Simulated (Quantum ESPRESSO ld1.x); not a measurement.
The numbers below are computed, except where a source is named.
All-electron atom: Cf53+ in [Kr] 4d9. Level of theory: scalar-relativistic Kohn-Sham, revPBE, spin-unpolarised, spherical densities, point nucleus (ld1.x of Quantum ESPRESSO 7.5). Some entries of the table are withheld. Estimate them.

orbital,occ.,eigenvalue (hartree),r(max) (bohr)
1s,2,(1),0.007183
2s,2,-1055.97,0.04360
2p,6,-873.453,0.03807
3s,2,(2),0.1237
3p,6,-293.792,0.1280
3d,10,-255.567,0.1049
4s,2,(3),(4)
4p,6,-135.040,0.2833
4d,9,-119.943,(5)

Answer. 
(1) 1s eigenvalue (hartree): -5091.33
(2) 3s eigenvalue (hartree): -343.981
(3) 4s eigenvalue (hartree): -152.922
(4) 4s r(max) (bohr): 0.2658
(5) 4d r(max) (bohr): 0.2797

Cost: the run behind this needed 0.8 s of wall time on one thread of Intel Xeon at 2.6 GHz. The host was shared with other jobs.
